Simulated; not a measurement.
All-electron atom: the chlorine ion Cl0.5+ in [Ne] 3s2 3p(up 2.5, down 2) (fractional occupations, a model configuration).

Calculated with a radial shooting solver on a logarithmic mesh with Libxc functionals: non-relativistic Kohn-Sham, r2SCAN, spin-polarised, spherical densities, point nucleus; meta-GGA in the generalised Kohn-Sham scheme.

Energy parts (eV):
part                      energy
total                 -12514.505
kinetic                12499.756
electron-nucleus      -29678.245
Hartree                 5424.570
exchange-correlation    -760.587

Orbitals (lengths in bohr, moments of r in powers of bohr; r(max) is where P^2 peaks):
| orbital | occ. | eigenvalue (eV) | <r^4> | r(max) | <r> | <r^2> |
|---|---|---|---|---|---|---|
| 1s up | 1 | -2761.185 | 0.0003259 | 0.05993 | 0.09142 | 0.01124 |
| 1s down | 1 | -2761.063 | 0.0003258 | 0.05993 | 0.09142 | 0.01124 |
| 2s up | 1 | -262.3776 | 0.09933 | 0.3630 | 0.4445 | 0.2347 |
| 2s down | 1 | -262.3177 | 0.09922 | 0.3631 | 0.4446 | 0.2347 |
| 2p up | 3 | -200.8790 | 0.09076 | 0.3026 | 0.4069 | 0.2061 |
| 2p down | 3 | -200.7488 | 0.09063 | 0.3027 | 0.4069 | 0.2061 |
| 3s up | 1 | -27.2757 | 12.09 | 1.282 | 1.525 | 2.692 |
| 3s down | 1 | -26.5882 | 12.33 | 1.283 | 1.530 | 2.714 |
| 3p up | 2.5 | -14.4435 | 24.50 | 1.412 | 1.759 | 3.668 |
| 3p down | 2 | -13.8129 | 25.63 | 1.417 | 1.773 | 3.734 |

The highest occupied level is 3p down at -13.813 eV. Summed over all electrons, <r^2> = 23.77 bohr^2, which gives a Langevin (diamagnetic) susceptibility term of -18.8 x 10^-6 cm^3/mol.

The run behind this took 0.1 s (wall time) on one thread (processor not recorded).
